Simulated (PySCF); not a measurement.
B(F)(Me)2(OH2) (C2H8BFO), SMILES FB(C)C.O (of its parts, which are bonded in the computed structure), neutral, multiplicity 1. Atoms are numbered in the order given.

```xyz
13

B      0.1295     0.2504     0.0000
F      1.4480    -0.1702     0.0000
C     -0.3994     0.8240     1.3843
H     -0.0664     0.2315     2.2552
H      0.0106     1.8400     1.5249
H     -1.4970     0.9116     1.4216
C     -0.3994     0.8240    -1.3843
H     -0.0664     0.2315    -2.2552
H     -1.4970     0.9116    -1.4216
H      0.0106     1.8400    -1.5249
O     -0.6568    -1.4691     0.0000
H     -0.2635    -1.9106    -0.7696
H     -0.2635    -1.9106     0.7696
```

The structure is a stationary point at B3LYP-D3(BJ)/def2-SVP. The structure was generated by enumeration; whether it is a known compound was not checked.

Calculation: B3LYP-D3(BJ)/def2-SVP (PySCF 2.14.0).

Harmonic, unscaled wavenumbers; measured fundamentals usually lie a few per cent lower.

```csv
mode,ν (cm⁻¹),IR (km/mol),Raman (Å⁴/amu),depolarisation,moving atoms (share of kinetic energy)
1,55,63.3,1.0,0.75,H 97 %
2,165,1.1,0.0,–,H 99 %
3,183,28.1,0.1,0.55,"H 47 %, O 36 %, B 13 %"
4,199,28.9,0.1,0.75,"H 55 %, O 30 %, B 9 %"
5,225,0.0,0.1,0.75,"O 31 %, H 31 %, C 28 %, F 9 %"
6,229,14.6,0.4,0.66,"H 29 %, C 27 %, O 22 %, F 21 %"
7,315,14.5,0.2,0.58,"H 41 %, C 23 %, F 22 %, B 11 %"
8,386,90.2,0.3,0.62,"H 44 %, B 32 %, F 17 %"
9,388,5.4,0.7,0.75,"F 33 %, H 29 %, C 28 %, B 9 %"
10,617,179.5,2.2,0.37,"H 71 %, O 18 %"
11,631,1.3,2.7,0.75,H 89 %
12,714,0.8,7.1,0.07,"C 48 %, H 24 %, F 21 %"
13,773,0.6,1.5,0.75,"H 71 %, C 25 %"
14,824,0.3,2.0,0.75,"H 72 %, C 26 %"
15,869,9.9,2.3,0.74,"H 56 %, C 23 %, F 18 %"
16,944,100.0,0.5,0.39,"H 49 %, B 26 %, C 23 %"
17,1158,92.6,2.4,0.75,"B 56 %, H 38 %"
18,1218,165.9,2.8,0.31,"B 60 %, H 23 %, F 12 %"
19,1335,75.8,1.6,0.73,"H 66 %, C 25 %, B 8 %"
20,1348,133.7,1.7,0.75,"H 54 %, C 31 %, B 15 %"
21,1438,0.1,26.8,0.75,H 95 %
22,1441,0.1,3.7,0.75,H 96 %
23,1452,2.1,1.5,0.62,H 96 %
24,1455,1.1,28.6,0.75,H 94 %
25,1615,85.2,4.3,0.56,H 93 %
26,3012,20.2,8.4,0.75,H 97 %
27,3015,0.2,270.2,0.00,H 97 %
28,3081,16.9,62.6,0.75,"H 91 %, C 9 %"
29,3082,39.7,107.6,0.74,"H 91 %, C 9 %"
30,3105,4.2,14.3,0.75,"H 91 %, C 9 %"
31,3109,41.5,119.2,0.74,"H 91 %, C 9 %"
32,3755,47.2,86.2,0.09,H 96 %
33,3845,97.2,40.3,0.75,H 93 %
```
